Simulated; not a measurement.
Sb3+, 48 electrons, occupied as [Kr] 4d10 5s1.75 5d0.25 (fractional occupations, a model configuration). Calculated with a radial shooting solver on a logarithmic mesh with Libxc functionals: Dirac Kohn-Sham, LDA (Slater exchange, Perdew-Wang correlation), spin-unpolarised, spherical densities, point nucleus; open shells are shared between the two j in proportion to 2j + 1.

Unscreened Slater integrals over Kohn-Sham orbitals (eV). Large and small components are both included. Empty in this configuration: 5p1/2.

| integral | value |
|---|---|
| F0(5d5/2,5d5/2) | 7.4900 |
| F2(5d5/2,5d5/2) | 4.0392 |
| F4(5d5/2,5d5/2) | 2.7275 |
| F0(5d5/2,5d3/2) | 7.5177 |
| F2(5d5/2,5d3/2) | 4.0539 |
| G2(5d5/2,5d3/2) | 4.0532 |
| G4(5d5/2,5d3/2) | 2.7365 |
| F0(5d5/2,5s1/2) | 8.8430 |
| G2(5d5/2,5s1/2) | 2.7004 |
| F0(5d5/2,4d5/2) | 9.6428 |
| F2(5d5/2,4d5/2) | 1.9619 |
| F4(5d5/2,4d5/2) | 0.84624 |
| G0(5d5/2,4d5/2) | 0.51446 |
| G2(5d5/2,4d5/2) | 0.60124 |
| G4(5d5/2,4d5/2) | 0.48264 |
| F0(5d5/2,5p1/2) | 8.5751 |
| G3(5d5/2,5p1/2) | 2.7940 |
| F0(5d3/2,5d3/2) | 7.5459 |
| F2(5d3/2,5d3/2) | 4.0695 |
| F0(5d3/2,5s1/2) | 8.8969 |
| G2(5d3/2,5s1/2) | 2.7865 |
| F0(5d3/2,4d5/2) | 9.7048 |
| F2(5d3/2,4d5/2) | 1.9866 |
| G2(5d3/2,4d5/2) | 0.59890 |
| G4(5d3/2,4d5/2) | 0.48246 |
| F0(5d3/2,5p1/2) | 8.6231 |
| G1(5d3/2,5p1/2) | 4.5353 |
| F0(5s1/2,5s1/2) | 12.196 |
| F0(5s1/2,4d5/2) | 14.776 |
| G2(5s1/2,4d5/2) | 2.0844 |
| F0(5s1/2,5p1/2) | 11.362 |
| G1(5s1/2,5p1/2) | 7.7128 |
| F0(4d5/2,4d5/2) | 23.994 |
| F2(4d5/2,4d5/2) | 12.069 |
| F4(4d5/2,4d5/2) | 7.9648 |
| F0(4d5/2,5p1/2) | 13.232 |
| G3(4d5/2,5p1/2) | 1.2906 |
| F0(5p1/2,5p1/2) | 10.709 |

The run behind this needed 0.22 s on one thread (processor not recorded).
